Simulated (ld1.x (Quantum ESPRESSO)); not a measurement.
Ac: excitation energies, all-electron against TM

* Element: actinium
* Generator: ld1.x (Quantum ESPRESSO) 7.5
* Type: norm-conserving Troullier–Martins (Kleinman–Bylander form)
* Functional: PBE
* Relativity: scalar-relativistic
* Frozen core: [Xe] 4f14 5d10
* Valence charge: 11
* Reference configuration: 5f0 6s2 6p6 6d0 7s0 7p0 (charge +3)
* Partial waves: 6s (bound): rc 2.20 bohr; 6d (bound, empty): rc 4.05 bohr; 5f (bound, empty): rc 1.50 bohr; 6p (bound): rc 2.30 bohr
* Local potential: the p channel
* Core correction: none

Energies are relative to the spin-unpolarised reference configuration 5f0 6s2 6p6 6d0 7s0 7p0; without spin polarisation the order of configurations can differ from experiment.

| valence configuration | charge | ΔE all-electron (eV) | error AE − PS (meV) |
| --- | --- | --- | --- |
| 5f0 6s2 6p6 6d1 7s2 7p0 | 0 | -34.590 | +648 |
| 5f0 6s2 6p6 6d1 7s0 7p0 | +2 | -17.081 | -0.9 |
| 5f0 6s2 6p6 6d0 7s2 7p0 | +1 | -29.467 | +908 |
| 5f1 6s2 6p6 6d1 7s0 7p0 | +1 | -24.363 | +23 |
| 5f0 6s2 6p6 6d2 7s1 7p0 | 0 | -32.845 | +308 |

Q: What are ΔE and the potential's error for 5f0 6s2 6p6 6d1 7s1 7p0?

A: ΔE = -28.331 eV all-electron; the error (AE − PS) is +428 meV.

Q: What are ΔE and the potential's error for 5f0 6s2 6p5 6d1 7s2 7p0?

A: ΔE = -10.274 eV all-electron; the error (AE − PS) is +1109 meV.

Levels in the configuration 5f0 6s2 6p6 6d1 7s2 7p0:

```tsv
level	all-electron (eV)	pseudo (eV)
6s	-40.588	-40.137
6p	-20.121	-19.729
6d	-2.252	-2.039
7s	-3.945	-4.090
```

Timing: the calculation behind this took 2 s on one thread (processor not recorded).
